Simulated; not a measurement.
Ideal-gas functions of Cl2H4OSi2 (`O[SiH2][SiH](Cl)Cl`) at 400 K and 1 bar, from a frequency run at PBE0-D4/def2-TZVP.

Molar mass 147.11 g/mol, point group C1 (symmetry number 1), electronic degeneracy 1, moments of inertia 222.637, 388.701, 572.181 u Å². Harmonic wavenumbers (cm⁻¹, unscaled): 39, 70, 134, 179, 208, 269, 401, 508, 535, 573, 704, 746, 778, 826, 886, 913, 943, 2205, 2238, 2249, 3908.

Use S(trans) = R[1.5 ln M + 2.5 ln T − 1.1517]; rotational temperatures θ = 24.2544 K / I; S(rot) = R[ln(√π/σ · √(T³/θAθBθC)) + 1.5]; for each mode x = 1.438777 ν̃/T, S = R[x/(eˣ − 1) − ln(1 − e⁻ˣ)] and H = RT x/(eˣ − 1); 1 cm⁻¹ = 0.0119627 kJ/mol; R = 8.31446 J/(mol·K).

By hand: the entropy, in J/(mol·K).

Translation 177.2. Rotation: θ = 0.1089, 0.0624, 0.0424 K, giving 125.8. Vibration, mode by mode: 24.65, 19.80, 14.46, 12.12, 10.92, 8.91, 5.95, 4.37, 4.05, 3.63, 2.51, 2.22, 2.03, 1.77, 1.49, 1.38, 1.27, 0.03, 0.02, 0.02, 0.00, in all 121.6. Electronic 0.0. Sum 424.6 J/(mol·K).

By hand: H − E and G − E in kJ/mol, counted from the electronic energy.

Zero-point energy ½ × 19312 × 0.0119627 = 115.5; thermal vibration 23.8; translation, rotation and pV give 4 RT = 13.3. H − E = 152.6 kJ/mol, and G − E = 152.6 − 400 × 424.6/1000 = -17.2 kJ/mol.

Vibration gives 29 % of the entropy, 58.9 J/(mol·K) of it from the modes under 150 cm⁻¹: soft modes count most, and the harmonic formula is weakest for them. The sum counts one conformer and one mirror image; others add a mixing term.

Wall-clock times of runs on this molecule (9 atoms): PBE0-D4/def2-TZVP relaxation, 56 s; PBE0-D4/def2-TZVP vibrational analysis, 2.4 min. They ran on 4 threads (processor not recorded). The program was a development build.
